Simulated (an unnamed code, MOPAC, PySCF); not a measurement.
adamantane-like cage (HSn)3(vinylSn)O6, neutral singlet in the gas phase. In the def2 sets core potentials replace the inner electrons of Sn.

Cartesian coordinates (Å):
```xyz
18

Sn     0.6903     0.7039     0.3037
Sn     0.6806    -1.8839    -1.9497
Sn    -1.7609     0.5081    -2.0916
Sn    -1.7135    -1.7338     0.4996
O      1.7036    -0.5760    -0.8479
O     -0.5390     1.6196    -0.9780
O     -0.5074    -0.4465     1.4210
O     -2.7582    -0.6202    -0.7837
O     -0.5046    -2.8257    -0.6513
O     -0.5600    -0.7689    -3.0431
H      1.6563    -2.9284    -2.8701
H     -2.7662     1.4066    -3.1271
H     -2.6802    -2.6596     1.5480
C      1.8293     1.9522     1.5838
C      1.6119     1.8912     2.9007
H      2.5740     2.6258     1.1491
H      0.8681     1.2158     3.3362
H      2.1759     2.5198     3.6004
```
Charge 0, multiplicity 1.

All levels are single points at this geometry (B3LYP-D3(BJ)/def2-SVP); Pople sets use spherical d functions. Orbital energies aren't observables, and empty levels follow the basis.

CAM-B3LYP-D3(BJ)/def2-SVP in the unnamed code gives gap (eV) = 8.73.

Task: Estimate the gap (eV) from each of these levels: B3LYP-D3(BJ)/def2-SVP in the unnamed code; PBE-D3(BJ)/def2-SVP in the unnamed code; B3LYP/6-31G* (LANL2DZ on Sn) in PySCF; PBE/6-31G* (LANL2DZ on Sn) in PySCF; HF/6-31G* (LANL2DZ on Sn) in PySCF; AM1 in MOPAC; PM3 in MOPAC; PM6 in MOPAC.

Result: 
| level | gap (eV) |
|---|---|
| B3LYP-D3(BJ)/def2-SVP in the unnamed code | 5.71 |
| PBE-D3(BJ)/def2-SVP in the unnamed code | 3.75 |
| B3LYP/6-31G* (LANL2DZ on Sn) in PySCF | 5.88 |
| PBE/6-31G* (LANL2DZ on Sn) in PySCF | 3.83 |
| HF/6-31G* (LANL2DZ on Sn) in PySCF | 12.93 |
| AM1 in MOPAC | 9.25 |
| PM3 in MOPAC | 9.23 |
| PM6 in MOPAC | 9.98 |
